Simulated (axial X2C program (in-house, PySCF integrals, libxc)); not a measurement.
Curves of HRgH from open-shell CI on d9 s0 p(π)0

Calculated with an in-house all-electron X2C program for linear molecules (integrals from PySCF): two-component X2C with atomic mean-field Coulomb and Gaunt terms, basis H dyall-v3z, Rg dyall-v3z (cores contracted in-house). Orbitals come from Hartree–Fock averaged over the configuration Rg d9 s0 p(π)0; CI then distributes these electrons over the d, s, p(π) shells of Rg.

Scan along the symmetric stretch (R is each bond); masses H 1.008 u, Rg 282 u (mass number), H 1.008 u. Energies in cm⁻¹ from the lowest point; levels are followed by energy order within each Ω. Lowest level at 1.646 Å: 100% d9.

```csv
R (Å),(1)Ω=5/2,(1)Ω=3/2,(1)Ω=1/2,(2)Ω=3/2,(2)Ω=1/2
1.531,2128,5448,11234,24065,25448
1.588,376,3355,8873,22127,23383
1.646,0,2677,7955,21575,22738
1.712,953,3333,8366,22360,23437
1.778,3010,5138,9947,24278,25287
1.852,6255,8143,12723,27391,28344
1.942,11080,12731,17054,32084,32992
```

(1) Fit the curves (1)Ω=5/2, (1)Ω=3/2, (1)Ω=1/2, (2)Ω=3/2, (2)Ω=1/2 near their minima.

Dynamic correlation is missing, so gaps between terms are too wide and other configurations may lie lower; the lowest level listed is that of this model, not necessarily the ground state. For d shells the ligand-field splittings (σ, π, δ) and their order can be off by a thousand cm⁻¹ or more. At most 4 roots were kept for each Ω > 0 (twice that for Ω = 0) within 3.2 eV of the lowest, so higher up levels can be missing between those listed; levels with Ω > 0 are doubly degenerate and listed once, Ω = 0 levels singly. Some active spinors are only partly of the character that their shell is named for, so the shell names and counts are nominal. States that fill the shells left empty in the average are placed too high. The molecule was held linear; bending was not examined.

Answers

(1) From the open-shell CI curves, Te from the lowest:

```tsv
level	Te (cm⁻¹)	Re (Å)	ωe (cm⁻¹)
(1)Ω=5/2	0	1.634	2443.3
(1)Ω=3/2	2701	1.648	2415.5
(1)Ω=1/2	7951	1.659	2380.9
(2)Ω=3/2	21598	1.642	2431.9
(2)Ω=1/2	22763	1.646	2429.0
```

Without dynamic correlation distances can be off by several hundredths of an Å (long for ionic bonds, short for multiple bonds) and the wavenumbers are rough.

Run times: 9 timed runs behind this (inputs of 3 atoms) needed 5 to 83 s of wall time each (median 6.2 s), on one thread of Arm Neoverse N1. The hosts were shared, so the times are rough.
